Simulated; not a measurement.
What each rung costs, and what it gives

Saddle point of CH₅BOS, closed shell (CH₅BOS ([CH3][B]([OH])[SH]) → CH₃BO ([CH3][B][O]) + H₂S; bonds formed: S2–H4; bonds broken: B1–S2, O3–H4), PBE0-D4/def2-TZVP structure:

| atom | x (Å) | y (Å) | z (Å) |
| --- | --- | --- | --- |
| B1 | -0.1697 | 0.3435 | -0.3991 |
| S2 | -1.6182 | -1.1755 | 0.4379 |
| O3 | -1.0625 | 1.0735 | -0.9250 |
| H4 | -1.8781 | 0.1079 | -0.3811 |
| C5 | 1.3292 | 0.0936 | -0.1360 |
| H6 | -1.7037 | -0.5220 | 1.6084 |
| H7 | 1.6346 | -0.8727 | -0.5440 |
| H8 | 1.9307 | 0.8809 | -0.5974 |
| H9 | 1.5379 | 0.0711 | 0.9360 |

Barriers are electronic and count from the start structure reached by relaxing down the imaginary mode.

Program: an electronic-structure code. Basis: as named in each row. Cores are frozen in the correlated methods. B3LYP uses VWN-RPA correlation. Extrapolation: Hartree–Fock as exp(−7.88 √X), correlation as X^−2.97.

Times are rough, for one single point on 4 threads of a shared host (Arm Neoverse V2).

The estimate by CCSD(T) at an estimated basis limit (MP2 extrapolated from triple and quadruple zeta, plus CCSD(T) − MP2 in triple zeta) is 48.15 kcal/mol.

```csv
method,basis,time (s),barrier (kcal/mol),method less estimate
HF,STO-3G,under 1,87.30,39.14
PBE-D4,STO-3G,under 1,43.94,-4.21
SPW92,def2-SVP,under 1,37.85,-10.31
PBE-D4,def2-SVP,under 1,38.85,-9.30
B3LYP-D4,6-31G,under 1,49.07,0.92
PBE0-D4,def2-SVP,under 1,45.28,-2.88
SPW92,def2-TZVPP,under 1,39.15,-9.00
PBE-D4,def2-TZVPP,1,40.01,-8.15
BLYP-D4,def2-TZVPP,1,40.37,-7.78
B3LYP-D4,def2-TZVPP,1,45.38,-2.77
BHLYP-D4,def2-TZVPP,1,52.24,4.08
CCSD(T),def2-SVP,2,48.14,-0.01
PBE0-D4,def2-TZVPP,2,46.03,-2.13
CAM-B3LYP-D4,def2-TZVPP,2,47.92,-0.23
wB97M-V,def2-SVP,2,46.23,-1.92
r2SCAN-D4,def2-TZVPP,2,44.00,-4.15
r2SCAN0-D4,def2-TZVPP,3,48.14,-0.01
RPA on PBE,def2-TZVPP,3,46.68,-1.48
B2PLYP,def2-TZVPP,3,46.19,-1.96
PBE-QIDH,def2-TZVPP,3,48.97,0.82
wB97X-V,def2-TZVPP,4,49.07,0.91
B97M-V,def2-TZVPP,5,47.75,-0.40
wB97M-V,def2-TZVPP,5,47.32,-0.83
MP2,def2-QZVPP,10,46.43,-1.72
CCSD(T),def2-TZVPP,40,48.23,0.08
```

All methods are single points on the PBE0-D4 structures.

The T1 diagnostic stays at or below 0.016.

Labels in which every atom is bracketed show which atoms are joined, not bond orders.
